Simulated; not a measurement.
Someone meant to run B3LYP/STO-3G run with an electronic-structure code on H2B3Cl3N3, charge -1, singlet, at a GFN2-xTB geometry (a state made from the parent by changing its charge) (a gas-phase anion, which may not be bound at this level).

Input for the program:
Input:
```yaml
crystal:
  periodic: [false, false, false]
  atoms:
    - {symbol: Cl, position_ang: [3.06833210, -0.78087770, -0.22114493]}
    - {symbol: B, position_ang: [1.39523143, -0.24456683, -0.09728063]}
    - {symbol: N, position_ang: [1.03244511, 1.07272525, -0.03479517]}
    - {symbol: B, position_ang: [-0.29520844, 1.38750646, 0.06020797]}
    - {symbol: Cl, position_ang: [-0.89170251, 3.04242700, 0.14778879]}
    - {symbol: N, position_ang: [-1.33483110, 0.36323038, 0.09690349]}
    - {symbol: B, position_ang: [-0.94591461, -0.98281881, 0.03187894]}
    - {symbol: Cl, position_ang: [-2.17287253, -2.25764566, 0.07322953]}
    - {symbol: N, position_ang: [0.41139037, -1.32269852, -0.06578195]}
    - {symbol: H, position_ang: [-2.30776230, 0.62705470, 0.16750697]}
    - {symbol: H, position_ang: [0.71031960, -2.28682052, -0.11367042]}
basis:
  gaussian:
    orbitals: STO-3G
hamiltonian:
  xc: b3lyp
total_charge: -1
accuracy: tight
```

It wrote (shortened):

```
Error: YAML parse error: error: line 21 column 1: unknown variant `tight`, expected one of low, medium, high
  --> <input>:21:1
   |
19 |   xc: b3lyp
20 | total_charge: -1
21 | accuracy: tight
   | ^ unknown variant `tight`, expected one of low, medium, high
```

Problem. Diagnose this run.

Solution. accuracy has a value that isn't offered. The program stops before any SCF cycle: `Error: YAML parse error: error: line 21 column 1: unknown variant 'tight', expected one of low, medium, high`. Mend: low, medium or high.
```diff
 total_charge: -1
-accuracy: tight
```
The mended run converges to -1602.84627 Eh.
